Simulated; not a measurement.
The numbers below are computed, except where a source is named.
Ho4+, configuration [Xe] 4f8.5 5d0.5 (fractional occupations, a model configuration). Level of theory: Dirac Kohn-Sham, Wu-Cohen GGA, spin-unpolarised, spherical densities, finite nucleus; open shells fill j = l - 1/2 first; Fermi nuclear charge, rms radius 5.2022 fm (a radial shooting solver on a logarithmic mesh with Libxc functionals).

Spin-orbit splittings of the eigenvalues, e(l+1/2) - e(l-1/2), with zeta = 2 splitting/(2l+1) and mean radii in bohr:

| shell | occ. | splitting (eV) | zeta (eV) | <r> j=l-1/2 | <r> j=l+1/2 |
|---|---|---|---|---|---|
| 2p | 6 | 856.8 | 571.2 | 0.07291 | 0.08007 |
| 3p | 6 | 178.9 | 119.2 | 0.2192 | 0.2327 |
| 3d | 10 | 39.06 | 15.63 | 0.2054 | 0.2096 |
| 4p | 6 | 40.58 | 27.05 | 0.5264 | 0.5568 |
| 4d | 10 | 7.438 | 2.975 | 0.5843 | 0.5949 |
| 4f | 8.5 | 1.149 | 0.3283 | 0.7258 | 0.7345 |
| 5p | 6 | 6.232 | 4.155 | 1.333 | 1.414 |
| 5d | 0.5 | 0.7061 | 0.2824 | 1.837 | 1.869 |

Cost: the run behind this took 0.2 s of wall time on one thread (processor not recorded).
